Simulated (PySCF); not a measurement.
Telling isomers of C7H9FOSi apart by NMR

- structure optimised with GFN2-xTB
- shieldings: GIAO PBE0/pcSseg-1
- code: PySCF
- isolated molecule, non-relativistic, averaged over atoms made equivalent by symmetry, fast rotation or ring inversion, one conformer

Shifts are taken against calculated references (same method and geometry level): ¹H and ¹³C against TMS. Splittings of carbon signals by F and P are missing where no couplings were computed. Where no couplings were computed, multiplicities follow the n + 1 count of equivalent neighbours, and m marks all less simple cases (inequivalent or close neighbours, rings, F or P nearby). Shifts are as computed. Against solution values, carbons near 30 ppm lie about +3 ppm off and those near 130 ppm about +5 ppm. Of 1309 compounds with measured shifts, 239 miss one by over three times the rms of a fit or turn the order of signals round; such compounds aren't used in these exercises.

(1) Tabulate the signals of `C=C1[C@@H](C#CC)[C@H]1O[SiH2]F`, `CO[Si@H](F)c1ccccc1`, `FCc1cccc(O[SiH3])c1` and their relative energies.

(2) What is the quickest way to tell C=C1[C@@H](C#CC)[C@H]1O[SiH2]F from CO[Si@H](F)c1ccccc1?

(3) What is the quickest way to tell C=C1[C@@H](C#CC)[C@H]1O[SiH2]F from FCc1cccc(O[SiH3])c1?

(4) What is the quickest way to tell CO[Si@H](F)c1ccccc1 from FCc1cccc(O[SiH3])c1?

Results:

(1) 
```json
{"SMILES": "C=C1[C@@H](C#CC)[C@H]1O[SiH2]F", "carbon types": "3×C 2×CH 1×CH2 1×CH3", "δC": "142.8, 116.2, 86.1, 82.9, 56.8, 17.7, 4.8", "δH": "6.27 (m, 1H), 6.12 (m, 1H), 5.10 (m, 1H), 4.82 (m, 1H), 4.33 (m, 1H), 2.23 (m, 1H), 1.93 (s, 3H)", "E rel. (kcal/mol)": "96.1"}
{"SMILES": "CO[Si@H](F)c1ccccc1", "carbon types": "1×C 5×CH 1×CH3", "δC": "139.8, 137.4, 136.8, 133.0, 53.2", "δH": "7.89 (m, 2H), 7.73 (m, 1H), 7.67 (m, 2H), 5.34 (m, 1H), 4.17 (s, 3H)", "E rel. (kcal/mol)": "0.0"}
{"SMILES": "FCc1cccc(O[SiH3])c1", "carbon types": "2×C 4×CH 1×CH2", "δC": "163.2, 146.2, 135.4, 123.8, 119.4, 113.6, 86.6", "δH": "7.60 (m, 1H), 7.18 (d, 1H), 7.05 (m, 1H), 6.82 (m, 1H), 5.94 (m, 2H), 5.17 (s, 3H)", "E rel. (kcal/mol)": "53.1"}
```

Energies are electronic energies at PBE0/pcSseg-1 on these geometries, without zero-point or thermal terms, each for the one conformer computed, which needn't be the lowest.

(2) Count the carbon signals: 7 against 5. The first has a terminal =CH2 carbon at 116.2 ppm, the second an aromatic CH at 139.8 ppm. Their most deshielded carbons lie at 142.8 and 139.8 ppm. In the proton spectra the most deshielded non-exchanging signals are 6.27 (m, 1H) and 7.89 (m, 2H).

(3) Both give the same number of carbon signals, but DEPT or the intensities differ. The first has an alkyne carbon (C) at 82.9 ppm, the second an aromatic CH at 135.4 ppm. Their most deshielded carbons lie at 142.8 and 163.2 ppm. In the proton spectra the most deshielded non-exchanging signals are 6.27 (m, 1H) and 7.60 (m, 1H).

(4) Count the carbon signals: 5 against 7. The first has a methyl carbon bonded to O (CH3) at 53.2 ppm, the second an sp3 CH2 bonded to F, on an aromatic ring at 86.6 ppm. Their most deshielded carbons lie at 139.8 and 163.2 ppm.

Run times: 3 timed runs behind this (PBE0/pcSseg-1 NMR shielding; inputs of 19 atoms) took 43 to 98 s of wall time each, on one thread of Arm Neoverse N1 or Arm Neoverse V1. The hosts were shared with other jobs.
